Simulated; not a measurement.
A set of 12 reactions (ligand exchange), with CCSD(T)/CBS values in kJ/mol:

| reaction | ΔE |
| --- | --- |
| `CNB[SiH3]` + `B[SiH2]N` → `B[SiH2]N[SiH3]` + `BNC` | -68.5 |
| `B[TeH]` + `CN[SiH2]Cl` → `BN(C)[SiH2]Cl` + H₂Te | -57.8 |
| `CO[Si](O)([SiH3])Br` + `[OH][Mg][O][SiH3]` → `[SiH3][O][Mg][O][SiH3]` + `CO[SiH](O)Br` | -127.5 |
| `[SiH3][NH][SbH2]` + `OB(S)Cl` → `[SiH3]OB(S)Cl` + `[NH2][SbH2]` | -26.0 |
| `[CH3][AlH][SnH3]` + `N[SiH3]` → `[SiH3][NH][SnH3]` + `[CH3][AlH2]` | 42.0 |
| `O[SiH](O)S[SiH3]` + `C[SiH2]N` → `C[SiH2]N[SiH](O)O` + `[SiH3]S` | -9.9 |
| `BC1=CC1F` + `OB[SiH2][AlH2]` → `BOB[SiH2][AlH2]` + `FC1C=C1` | -73.0 |
| `C[SiH](C)[AlH2]` + `[F][Al]([F])[SH]` → `[F][Al]([F])[S][AlH2]` + `C[SiH2]C` | -159.5 |
| `NB[SiH2]O` + `O[SiH](O)O` → `O[SiH2]O[SiH](O)O` + `BN` | -159.3 |
| `CN[SiH](N)O` + `C=N` → `C=N[SiH](N)O` + CH₃NH₂ | 20.2 |
| `B[SiH2][CH2][InH2]` + NH₃ → `[NH2][InH2]` + `B[SiH2]C` | -23.2 |
| `FC([SiH3])[SiH2][SiH3]` + `BN` → `BN[SiH2][SiH3]` + `FC[SiH3]` | -45.2 |

Isolated molecules relaxed with PBE0-D4/def2-TZVP; ΔE leaves out vibrations. CBS: MP2 limit from def2 TZ/QZ plus the TZ coupled-cluster correction, frozen cores. This one scheme is used for every species. DFT in def2-TZVPP. B3LYP here is the variant with VWN-RPA as its local correlation; programs differ in this. def2 core potentials past Kr. For Br, In, Mg, Sb, Sn, Te outer-core shells are correlated without core-valence functions, which leaves a few kJ/mol of doubt a bond. Scalar relativity is left out up to krypton. One conformer a species, not always the lowest. Close contacts that the SMILES don't draw, and that count in the energies: Al···F 1.99 Å in `[F][Al]([F])[S][AlH2]`.

Problem. Give the mean, mean absolute and largest difference (level minus CCSD(T)/CBS, kJ/mol) for: PBE0-D4, B3LYP-D4, ωB97X-V, ωB97M-V, r2SCAN, PBE0, B3LYP, HF/def2-TZVPP, MP2/def2-TZVPP, HF/def2-QZVPP, MP2/def2-QZVPP, HF/CBS(def2), MP2/CBS(def2), CCSD/CBS(def2). (Estimate.)

Solution. The program gave:
```csv
level,mean,mean absolute,largest
PBE0-D4,7.7,8.2,22.3
B3LYP-D4,0.3,4.0,10.5
ωB97X-V,0.3,3.2,-8.7
ωB97M-V,-1.1,2.8,-8.6
r2SCAN,2.7,5.0,8.6
PBE0,7.2,8.7,17.6
B3LYP,-0.6,5.3,-19.0
HF/def2-TZVPP,-12.1,12.8,-28.8
MP2/def2-TZVPP,-2.2,3.4,-7.6
HF/def2-QZVPP,-13.3,13.9,-32.1
MP2/def2-QZVPP,-2.5,3.9,-9.9
HF/CBS(def2),-13.5,14.0,-32.6
MP2/CBS(def2),-2.0,4.0,-11.2
CCSD/CBS(def2),-1.5,1.9,-4.3
```

The largest T1 diagnostic in the set is 0.017, for `BOB[SiH2][AlH2]` (customary mark 0.02).

CCSD(T)/CBS is a level of theory with its own doubt, and the functionals carry their triple-zeta basis error, so these figures describe this set and don't rank the functionals.

Wall times of runs on species here (3 to 15 atoms): PBE0-D4/def2-TZVPP single point (47 runs), 0.25 to 16 s each on 2 to 4 threads, plus one NVIDIA H100 GPU for 4 of the runs; B97M-V/def2-TZVPP single point (39 runs), 0.9 to 15 s each on 2 to 4 threads; wB97M-V/def2-TZVPP single point (47 runs), 0.95 to 20 s each on 2 to 4 threads, plus one NVIDIA H100 GPU for 4 of the runs; MP2/def2-QZVPP single point (40 runs), 3.9 to 46 s each on 2 to 4 threads, plus one NVIDIA H100 GPU for 5 of the runs; PBE0-D4/def2-TZVP relaxation (47 runs), 1.4 s to 4.3 min each on 2 to 4 threads, plus one NVIDIA H100 GPU for 5 of the runs; PBE0-D4/def2-TZVP vibrational analysis (39 runs), 1.5 s to 3.6 min each on 2 to 4 threads. They ran on various AMD EPYC, Arm Neoverse and Intel Xeon processors (where recorded). Some hosts and some GPUs were shared with other jobs. The program was a development build.
